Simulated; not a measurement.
Charge is removed step by step from the 7s level of Ds, starting from [Rn] 5f14 6d9 7s1. Method: scalar-relativistic Kohn-Sham, r2SCAN, spin-unpolarised, spherical densities, finite nucleus; meta-GGA in the generalised Kohn-Sham scheme; Fermi nuclear charge, rms radius 6.05 fm (estimated from 0.836 A^(1/3) + 0.57 fm); computed with a radial shooting solver on a logarithmic mesh with Libxc functionals.

| removed (e) | E - E(0) (eV) | eigenvalue (eV) | E minus straight line (eV) |
|---|---|---|---|
| 0 | 0.000 | -8.085 | 0.000 |
| 0.25 | 2.243 | -9.884 | -0.693 |
| 0.5 | 4.941 | -11.728 | -0.932 |
| 0.75 | 8.106 | -13.614 | -0.704 |
| 1 | 11.746 | -15.539 | 0.000 |

Removing the whole electron costs 11.746 eV by Delta-SCF, against 8.085 eV from minus the eigenvalue at the starting occupation. Slater's transition state (half an electron removed) gives 11.728 eV. Integrating minus the eigenvalue over the occupation (Janak's theorem) gives 11.756 eV. In this scalar-relativistic scheme the density is built from large components alone, so the theorem holds only approximately. The mean slope of the eigenvalue, de/dn, is 7.45 eV per electron.

Run times: 5 timed runs behind this took 0.15 to 0.22 s of wall time each (median 0.21 s), on one thread (processor not recorded).
